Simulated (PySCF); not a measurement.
An unknown gives this computed stick spectrum. The calculation used TDDFT CAM-B3LYP/def2-SVPD, vertical, gas phase, core orbitals frozen in the response (PySCF). Geometries: GFN2-xTB, one conformer each.

```json
{"state": "S1", "E (eV)": "4.88", "λ (nm)": "254.0", "f": "0.0085"}
{"state": "S2", "E (eV)": "5.06", "λ (nm)": "244.9", "f": "0.017"}
{"state": "S3", "E (eV)": "5.72", "λ (nm)": "216.7", "f": "0.118"}
{"state": "S4", "E (eV)": "5.92", "λ (nm)": "209.3", "f": "0.232"}
{"state": "S5", "E (eV)": "6.13", "λ (nm)": "202.2", "f": "0.030"}
{"state": "S6", "E (eV)": "6.32", "λ (nm)": "196.3", "f": "0.057"}
{"state": "S7", "E (eV)": "6.61", "λ (nm)": "187.5", "f": "0.150"}
{"state": "S8", "E (eV)": "6.64", "λ (nm)": "186.8", "f": "0.037"}
```

Triplets computed (Tamm–Dancoff): 3.83, 4.50, 4.54 eV.

Problem. Which candidate is it? All have the formula C6H8P2.
A. `Pc1ccccc1P`
B. `CC1=CP=CP=C1C`
C. `C#CC/P=P\CC=C`
D. `Cc1pccpc1C`
E. `c1(CC)pccpc1`

Solution. A. Its S1, at 4.88 eV, is the highest among the candidates; the nearest of the others has S1 at 4.29 eV. S1 is HOMO→LUMO (94%). Löwdin shares by element: HOMO phosphorus 49%, carbon 20% or more (atoms not listed hold the other 31%); LUMO carbon 56% or more (atoms not listed hold the other 44%). At the same level the other candidates give, for their lowest levels:
- `C#CC/P=P\CC=C`: 3.50 eV (f 0.000); 3.59 eV (f 0.013); 4.30 eV (f 0.157); 4.99 eV (f 0.017); 5.40 eV (f 0.000); T1 2.00 eV; HOMO -8.14, LUMO -1.49 eV
- `Cc1pccpc1C`: 4.29 eV (f 0.177); 4.29 eV (f 0.003); 4.67 eV (f 0.025); 4.68 eV (f 0.000); 5.33 eV (f 0.277); T1 2.39 eV; HOMO -7.77, LUMO -1.16 eV
- `Cc1cpcpc1C`: 4.23 eV (f 0.010); 4.34 eV (f 0.019); 4.53 eV (f 0.001); 4.63 eV (f 0.087); 5.26 eV (f 0.000); T1 2.84 eV; HOMO -8.02, LUMO -0.81 eV
- `CCc1cpccp1`: 4.27 eV (f 0.128); 4.39 eV (f 0.067); 4.61 eV (f 0.026); 4.75 eV (f 0.000); 5.34 eV (f 0.007); T1 2.40 eV; HOMO -7.89, LUMO -1.25 eV

Conformer computed: `[PH2:1][c:2]1[cH:3][cH:4][cH:5][cH:6][c:7]1[PH2:8]`: H–P1–C2–C3 96°, H–P1–C2–C3 3°, H–P8–C7–C6 3°, H–P8–C7–C6 96°.

Timing: 5 timed runs behind this (TDDFT CAM-B3LYP/def2-SVPD; inputs of 16 atoms) took 46 s to 4 min of wall time each (median 85 s), on one thread of various Arm Neoverse and Intel Xeon processors (where recorded). Some hosts were shared, so the times are rough.
